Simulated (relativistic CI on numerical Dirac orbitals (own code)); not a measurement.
## Radial parameters of Cn24+

These numbers are calculated, not measured: Dirac-Coulomb-Breit CI, separate exchange-only KLI orbitals for each configuration, a model potential for QED, unscaled Slater integrals (own radial code, finite nucleus).

Slater integrals F^k, G^k are unscaled and averaged over j, outside the closed core [Kr] 4d10 4f14 5p6 5d10; ζ comes from projecting the Hamiltonian with its Breit term on Σ l·s of the shell.

- 5s2 5f8 6s2: F^2(5f,5f) = 162920, F^4(5f,5f) = 110620, F^6(5f,5f) = 83149, ζ(5f) = 16852 cm⁻¹; <r>(5f) = 0.6284, <r^2>(5f) = 0.4493 (bohr units).
- 5s2 5f10: F^2(5f,5f) = 161910, F^4(5f,5f) = 109900, F^6(5f,5f) = 82582, ζ(5f) = 16448 cm⁻¹; <r>(5f) = 0.6327, <r^2>(5f) = 0.4555 (bohr units).
- 5s2 5f9 6s: F^2(5f,5f) = 162400, F^4(5f,5f) = 110250, F^6(5f,5f) = 82856, ζ(5f) = 16649, G^3(5f,6s) = 62480 cm⁻¹; <r>(5f) = 0.6306, <r^2>(5f) = 0.4524, <r>(6s) = 0.8272, <r^2>(6s) = 0.7585 (bohr units).

Averages of the first 7 configurations, taken without configuration mixing, which lowers the lowest level and can move excited configurations by several eV; other configurations of the list can lie among them:

```
 Configuration  Parity  States  Average energy above the lowest level (eV)
   5s2 5f8 6s2    even    3003                                        24.9
      5s2 5f10    even    1001                                        72.4
    5s2 5f9 6s     odd    4004                                        47.3
5s2 5f7 6s2 7s     odd    6864                                       259.2
    5s 5f9 6s2     odd    4004                                       771.7
    5s 5f10 6s    even    4004                                       791.8
      5f10 6s2    even    1001                                      1523.2
```

Cost: the calculation behind this took 2.3 s of wall time on one thread (processor not recorded).
